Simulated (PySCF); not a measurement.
## Relaxation of singlet LrO₂⁻

All numbers come from PBE0 in PySCF with Lr Stuttgart RSC 1997 with ECP60, O def2-SVP; scalar-relativistic core potentials, no spin–orbit coupling; density-fitted integrals. A (50,194) grid was used.

A hand-made bent start, of C2v symmetry, held to at least that symmetry:

```xyz
3
charge -1 multiplicity 1, angstrom
Lr    0.0000    0.0000   -0.1235
O     1.6219    0.0000    1.0122
O    -1.6219    0.0000    1.0122
```

**Question.** What does it relax to?

**Answer.** It ends at C2v with Lr–O 1.918 Å (×2); O–Lr–O 108.2° (after a last refinement on a finer grid). A frequency run shows a minimum. Other isomers or separated fragments may lie lower.

**Question.** How much energy is released, and in how many steps?

**Answer.** 9.8 kJ/mol in 3 steps.

The basis has no diffuse functions, which an anion would want. Spin–orbit coupling, left out here, can matter for elements this heavy.

The relaxation took roughly 40 core-seconds on a shared host.
